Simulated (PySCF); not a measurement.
propane (C3H8), singlet, geometry from GFN2-xTB; MP2/STO-3G in PySCF.

A correct input:

PySCF was given this input:
```python
from pyscf import gto, scf, mp

mol = gto.Mole()
mol.atom = '''
    C     0.000198   -0.009595    0.592623
    C     0.002038    1.264737   -0.242641
    C    -0.002214   -1.256219   -0.283457
    H    -0.881253   -0.018555    1.237812
    H     0.882081   -0.021519    1.237175
    H     0.003748    2.144356    0.397126
    H    -0.003506   -2.156089    0.327498
    H     0.883679    1.301209   -0.879153
    H    -0.879935    1.304174   -0.878516
    H    -0.884281   -1.272075   -0.920227
    H     0.879333   -1.275039   -0.920865
'''
mol.basis = 'sto-3g'
mol.charge = 0
mol.spin = 0
mol.verbose = 4
mol.build()

mf = scf.RHF(mol)
mf.kernel()

pt = mp.MP2(mf)
pt.kernel()
print('E(MP2) = %.10f' % pt.e_tot)
mf.analyze()
```

It converges to -117.04353 Eh.

Edit:
```diff
 mol.atom = '''
-    C     0.000198   -0.009595    0.592623
-    C     0.002038    1.264737   -0.242641
-    C    -0.002214   -1.256219   -0.283457
-    H    -0.881253   -0.018555    1.237812
-    H     0.882081   -0.021519    1.237175
-    H     0.003748    2.144356    0.397126
-    H    -0.003506   -2.156089    0.327498
-    H     0.883679    1.301209   -0.879153
-    H    -0.879935    1.304174   -0.878516
-    H    -0.884281   -1.272075   -0.920227
-    H     0.879333   -1.275039   -0.920865
+C     0.00019816   -0.00959544    0.59262286
+C     0.00203840    1.26473711   -0.24264066
+C    -0.00221431   -1.25621880   -0.28345724
+H    -0.88125307   -0.01855469
+H     0.88208063   -0.02151901    1.23717471
+H     0.00374846    2.14435597    0.39712642
+H    -0.00350616   -2.15608872    0.32749829
+H     0.88367895    1.30120929   -0.87915334
+H    -0.87993462    1.30417409   -0.87851563
+H    -0.88428061   -1.27207466   -0.92022745
+H     0.87933296   -1.27503946   -0.92086516
 '''
```

Problem. What happens when this is run?

Solution. The z coordinate of atom 4 was lost. The program stops before any SCF cycle: `ValueError: Coordinates error in H    -0.88125307   -0.01855469`.

Edit:
```diff
 mol.charge = 0
-mol.spin = 0
+mol.spin = 1
 mol.build()
```

Problem. What happens when this is run?

Solution. spin was given the multiplicity 2S+1, but PySCF reads 2S. The program stops before any SCF cycle: `RuntimeError: Electron number 26 and spin 1 are not consistent`.

Edit:
```diff
 mol.atom = '''
-    C     0.000198   -0.009595    0.592623
-    C     0.002038    1.264737   -0.242641
-    C    -0.002214   -1.256219   -0.283457
-    H    -0.881253   -0.018555    1.237812
-    H     0.882081   -0.021519    1.237175
-    H     0.003748    2.144356    0.397126
-    H    -0.003506   -2.156089    0.327498
-    H     0.883679    1.301209   -0.879153
-    H    -0.879935    1.304174   -0.878516
-    H    -0.884281   -1.272075   -0.920227
-    H     0.879333   -1.275039   -0.920865
+C     0.00019816   -0.00959544    0.59262286
+C     0.00203840    1.26473711   -0.24264066
+C    -0.00221431   -1.25621880   -0.28345724
+H    -0.88125307   -0.01855469    1.23781232
+H    -0.88125307   -0.01855469    1.23781232
+H     0.88208063   -0.02151901    1.23717471
+H     0.00374846    2.14435597    0.39712642
+H    -0.00350616   -2.15608872    0.32749829
+H     0.88367895    1.30120929   -0.87915334
+H    -0.87993462    1.30417409   -0.87851563
+H    -0.88428061   -1.27207466   -0.92022745
+H     0.87933296   -1.27503946   -0.92086516
 '''
```

Problem. Predict the outcome of the edited job.

Solution. The line of atom 4 was pasted twice. The program stops before any SCF cycle: `RuntimeError: Electron number 27 and spin 0 are not consistent`.

Edit:
```diff
 '''
-mol.basis = 'sto-3g'
+mol.basis = 'sot-3g'
 mol.charge = 0
```

Problem. Predict the outcome of the edited job.

Solution. The basis name is misspelt as sot-3g. The program stops before any SCF cycle: `pyscf.lib.exceptions.BasisNotFoundError: sot-3g`.
